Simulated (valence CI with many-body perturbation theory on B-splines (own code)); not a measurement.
# Db XXXIV: what the settings do

Computed by valence CI with perturbative core correlation (CI+MBPT): four valence electrons over a frozen Dirac-Fock core [Xe] 4f14, a basis of 6 s, 6 p, 5 d, 5 f, 1 g functions for each j, with the one-electron correlation potential Σ1, the two-electron term Σ2, the three-electron term Σ3, Breit, model QED; selected CI, second order for the rest, scaled by the run's own slope (own B-spline code, finite nucleus).

The last digits are not significant, and no measured levels were compared; by estimate large intervals hold to a few tenths of a per cent, small ones and those within an open d or f shell to about a per cent. Only levels of the ground parity were solved; by the run's estimate the other parity begins above the list, which can be wrong where configurations are misplaced.

The reference run has the lowest level (5d3/2^4) J=0 and an ionisation energy of 1089.80 eV. Its largest variational space holds 8433 state functions.

Levels are named by their leading jj configuration (3d3/2^4 stands for four electrons in 3d with j = 3/2), which in mixed levels can hold well under half, so a name can repeat and another be missing. Letters in brackets count levels of one name in rising energy.

Changed runs:
A. Breit term on → off
B. screening of Σ1 on → off
C. scale of Σ1 1 → 0
D. box radius (bohr) 5.5426 → 0.89 (bad on purpose)

Excitation energies of the reference run in cm⁻¹, and shifts in cm⁻¹:

```
                    Level  Reference      A      B      C       D
      (5d3/2^3 5d5/2) J=1     190554  +3008   +520  -1796        
      (5d3/2^3 5d5/2) J=4     221233  +3360   +520  -1806        
      (5d3/2^3 5d5/2) J=2     226635  +3211   +530  -1841        
      (5d3/2^3 5d5/2) J=3     233793  +3219   +526  -1831        
(5d3/2^2 5d5/2^2) J=2 [a]     402067  +5962  +1025  -3549        
(5d3/2^2 5d5/2^2) J=0 [a]     402546  +5927  +1034  -3579        
(5d3/2^2 5d5/2^2) J=4 [a]     411355  +6305  +1040  -3599        
(5d3/2^2 5d5/2^2) J=3 [a]     413560  +6161  +1039  -3599        
    (5d3/2^2 5d5/2^2) J=5     424949  +6464  +1037  -3595        
    (5d3/2^2 5d5/2^2) J=1     434061  +6087  +1039  -3610        
    (5d3/2^2 5d5/2^2) J=6     434184  +6706  +1040  -3606        
(5d3/2^2 5d5/2^2) J=3 [b]     441298  +6208  +1031  -3584        
   Ionisation energy (eV)    1089.80  +0.88  +0.32  -2.54  -88.35
```

A blank means that the level has no clear partner in that run.

Time and hardware: 5 timed runs behind this needed 31 to 52 s of wall time each (median 48 s), on one thread of Arm Neoverse V2. The hosts were shared with other jobs.
